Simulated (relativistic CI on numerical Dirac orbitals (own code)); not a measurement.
**What each ingredient does to the levels of At23+**

Base calculation: Dirac-Coulomb-Breit CI, separate exchange-only KLI orbitals for each configuration, a model potential for QED, unscaled Slater integrals.

Configurations in the expansion (outside the closed core [Kr] 4d10): 4f¹⁴5s², 4f¹⁴5s5p, 4f¹⁴5s5d, 4f¹³5s²5p, 4f¹⁴5s5f, 4f¹⁴5p5d, 4f¹⁴5s5g, 4f¹³5s²5d, 4f¹⁴5s6s, 4f¹⁴5s6p, 4f¹⁴5p5g, 4f¹³5s²5f, 4f¹³5s²6s, 4f¹⁴5d5f, 4f¹⁴5s6d, 4f¹³5s²6p, 4f¹⁴5p², 4f¹³5p³, 4f¹³5p²5d, 4f¹⁴5d², 4f¹³5p5d², 4f¹³5d³, 4f¹⁴5f², 4f¹³5p5f², 4f¹³5d5f², 4f¹⁴5p5f, 4f¹³5p²5f, 4f¹³5p5d5f, 4f¹⁴5g², 4f¹³5p5g², 4f¹³5d5g², 4f¹⁴5d5g, 4f¹³5p5d5g, 4f¹³5d²5g. Double excitations out of closed p, d and f shells are left out; levels of such configurations are missing from the list, as are those of other unlisted configurations, and high levels can miss mixing partners. These lack a partner that the ground configuration has and come out too high: 4f¹³5s²6s, 4f¹³5s²6p, 4f¹³5s²5f.

The lowest level and the first level of each name with at least 55 % of one term (blank where a level has no safe partner in the second run):

```
        Level  Base (cm⁻¹)  Shift (cm⁻¹)
  4f¹⁴5s² ¹S0            0             0
4f¹⁴5s5p ³P°0       377634           -51
4f¹⁴5s5p ³P°1       408726           -39
4f¹⁴5s5p ³P°2       709015           -53
4f¹⁴5s5p ¹P°1       785936            +4
  4f¹⁴5p² ³P0       867024          +224
4f¹³5s²5p ³D3       900514        +14176
4f¹³5s²5p ³G3       953415        +15116
  4f¹⁴5p² ³P1      1166856          +306
  4f¹⁴5p² ¹D2      1173256          +273
4f¹³5s²5p ³G5      1229412        +16017
4f¹³5s²5p ³F4      1250875        +16212
4f¹³5s²5p ³D1      1272907        +16836
 4f¹⁴5s5d ³D1      1413905          +257
```

At this charge energies of transitions that change n are usually good to better than 1 %, and those within a shell (Δn = 0) to a few per cent.

(1) One thing was changed in a second run, which moved the levels as shown. Which?
A. one mean potential for all configurations
B. QED terms removed
C. Breit term removed
D. configuration mixing switched off

Results:

(1) A. One mean potential for all configurations. One potential for all configurations removes the relaxation of the orbitals, which moves whole configurations and changes the integrals a little.

LS names give the leading component of a level, which can be under half, so a name can repeat, a term be missing and a line seem to break the LS rules.

Time and hardware: of two timed runs behind this, the shorter took 23 s of wall time and the longer 26 s, on one thread of Arm Neoverse N1. The hosts were shared with other jobs, which can slow a run.
